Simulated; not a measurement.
Values are calculated unless marked as measured or tabulated.
Ionisation ladder of erbium, from Er22+ to Er43+. Each ion is in the ground configuration listed by NIST, and IE = E(next ion) - E(this ion). Level of theory: Dirac Kohn-Sham, exchange-only PBE, spin-unpolarised, spherical densities, finite nucleus; open shells fill j = l - 1/2 first; Fermi nuclear charge, rms radius 5.2516 fm (a radial shooting solver on a logarithmic mesh with Libxc functionals).

species      configuration  E (hartree)  IE, Delta-SCF (eV)  -e(HOMO) (eV)   HOMO  <r> HOMO (bohr)  IE, NIST (eV)       kind  error (eV)
Er22+            [Kr] 4d10  -12906.8773              768.18         747.02  4d5/2            0.524            770     theory        -1.8
Er23+             [Kr] 4d9  -12878.6470              810.93         789.45  4d5/2            0.519            810     theory        +0.9
Er24+             [Kr] 4d8  -12848.8458              854.31         832.52  4d5/2            0.513            853     theory        +1.3
Er25+             [Kr] 4d7  -12817.4504              898.32         876.21  4d5/2            0.508            899     theory        -0.7
Er26+             [Kr] 4d6  -12784.4378              942.94         920.53  4d5/2            0.503            943     theory        -0.1
Er27+             [Kr] 4d5  -12749.7854              988.16         965.45  4d5/2            0.499            989     theory        -0.8
Er28+             [Kr] 4d4  -12713.4712              1045.9         1022.6  4d3/2            0.488           1046     theory        -0.1
Er29+             [Kr] 4d3  -12675.0368              1092.8         1069.2  4d3/2            0.483           1092     theory        +0.8
Er30+             [Kr] 4d2  -12634.8775              1140.3         1116.5  4d3/2            0.479           1142     theory        -1.7
Er31+             [Kr] 4d1  -12592.9719              1188.4         1164.3  4d3/2            0.474           1188     theory        +0.4
Er32+                 [Kr]  -12549.2992              1371.1         1347.1  4p3/2            0.478           1370     theory        +1.1
Er33+    [Ar] 3d10 4s2 4p5  -12498.9137              1419.2         1395.1  4p3/2            0.475           1416     theory        +3.2
Er34+    [Ar] 3d10 4s2 4p4  -12446.7602              1467.6         1443.3  4p3/2            0.471           1468     theory        -0.4
Er35+    [Ar] 3d10 4s2 4p3  -12392.8275              1516.3         1491.9  4p3/2            0.468           1516     theory        +0.3
Er36+    [Ar] 3d10 4s2 4p2  -12337.1060              1629.6         1604.0  4p1/2            0.447           1625     theory        +4.6
Er37+    [Ar] 3d10 4s2 4p1  -12277.2210              1680.8         1655.1  4p1/2            0.444           1678     theory        +2.8
Er38+        [Ar] 3d10 4s2  -12215.4519              1813.7         1788.0  4s1/2            0.444           1803     theory       +10.7
Er39+        [Ar] 3d10 4s1  -12148.8004              1865.5         1839.5  4s1/2            0.442         1858.5  semi-emp.        +7.0
Er40+            [Ar] 3d10  -12080.2461              3155.0         3098.2  3d5/2            0.199           3157     theory        -2.0
Er41+             [Ar] 3d9  -11964.3036              3269.4         3211.9  3d5/2            0.197           3265     theory        +4.4
Er42+             [Ar] 3d8  -11844.1555              3385.3         3327.1  3d5/2            0.195           3381     theory        +4.3
Er43+             [Ar] 3d7  -11719.7478              3502.7         3443.8  3d5/2            0.194           3505     theory        -2.3

Reference values: NIST Atomic Spectra Database (exp. = measured, semi-emp. = semi-empirical, theory = theoretical value adopted there). The ionisation energy per charge of the ion left behind rises most, in proportion, at Er40+ ([Ar] 3d10), from 46.636 to 76.950 eV. Spin polarisation and multiplet splitting are left out, so open shells lie too high by an amount that depends on their filling.

Beside tabulated values, note that spin-unpolarised runs miss the spin-polarisation part of the exchange energy of open shells.

Cost: 23 timed runs behind this needed 0.06 to 0.1 s of wall time each (median 0.09 s), on one thread (processor not recorded).
